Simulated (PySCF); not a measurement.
Isomers of C3H9ClOSi3, mass 179.965 u with the commonest isotopes. Method: PBE0/pcSseg-1 in PySCF (dipole) on a GFN2-xTB geometry, gas phase. One conformer each, none proved a minimum here; rigid rotors.

Question: Order these by dipole moment, smallest first.
A. `C=C1[SiH2]O[Si@](C)(Cl)[SiH2]1`
B. `[CH2:1]=[C:2]1[SiH2:3][O:4][Si@@:5]1([CH3:6])[SiH2:7][Cl:8]` with O4–Si5–Si7–Cl8 -164°
C. `C[Si@@]1(Cl)C([SiH2]O[SiH2]1)=C`

Answer: C (1.81 D), B (2.15 D), A (2.60 D).

Question: Order these by rotational constant C, largest first.
A. `[CH2:1]=[C:2]1[SiH2:3][O:4][Si@@:5]1([CH3:6])[SiH2:7][Cl:8]` with O4–Si5–Si7–Cl8 -164°
B. `C=C1[SiH2]O[Si@](C)(Cl)[SiH2]1`
C. `C=C1[SiH2]O[SiH2][Si@]1(C)Cl`

Answer: C (672.6 MHz), B (643.1 MHz), A (556.8 MHz).

Question: Order these by out-of-plane moment Σ m c² = (Ia + Ib − Ic)/2, smallest first.
A. `[CH2:1]=[C:2]1[SiH2:3][O:4][Si@@:5]1([CH3:6])[SiH2:7][Cl:8]` with O4–Si5–Si7–Cl8 -164°
B. `C=C1[SiH2]O[SiH2][Si@]1(C)Cl`
C. `C=C1[SiH2]O[Si@](C)(Cl)[SiH2]1`

Answer: B (116.86 u·Å²), C (121.19 u·Å²), A (132.77 u·Å²).

| SMILES | point group | Ia (u·Å²) | Ib (u·Å²) | Ic (u·Å²) | κ | μa (D) | μb (D) | μc (D) |
| --- | --- | --- | --- | --- | --- | --- | --- | --- |
| C=C1[SiH2]O[Si@](C)(Cl)[SiH2]1 | C1 | 312.76 | 715.50 | 785.88 | -0.87 | 2.03 | 0.99 | 1.28 |
| C=C1[SiH2]O[Si@@]1(C)[SiH2]Cl | C1 | 290.47 | 882.78 | 907.71 | -0.97 | 1.79 | 1.19 | 0.12 |
| C=C1[SiH2]O[SiH2][Si@]1(C)Cl | C1 | 381.63 | 603.45 | 751.35 | -0.49 | 0.18 | 0.92 | 1.55 |

Timing: 3 timed runs behind this (PBE0/pcSseg-1 NMR shielding; inputs of 17 atoms) took 52 to 87 s of wall time each, on one thread of Intel Xeon or Intel Xeon at 2.7 GHz. The hosts were shared with other jobs.
